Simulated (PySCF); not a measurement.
Os (SMILES [Os]), quintet (core potentials on Os).

Here is a job for PySCF.
```python
from pyscf import gto, scf, dft

mol = gto.Mole()
mol.atom = '''
    Os    0.00000000    0.00000000    0.00000000
'''
mol.basis = 'def2-sv(p)'
mol.ecp = {'Os': 'def2-sv(p)'}
mol.spin = 4
mol.verbose = 4
mol.build()

mf = dft.UKS(mol)
mf.xc = 'pbe'
mf.kernel()
mf.analyze()
```

**Question.** What number of basis functions does PBE/def2-SV(P) (PySCF) give?

**Answer.** 25

**Question.** Estimate the <S^2> that PBE/def2-SV(P) returns for this input.

**Answer.** 6.008

These values belong to the state on which the SCF converged, which isn't shown to be the lowest.
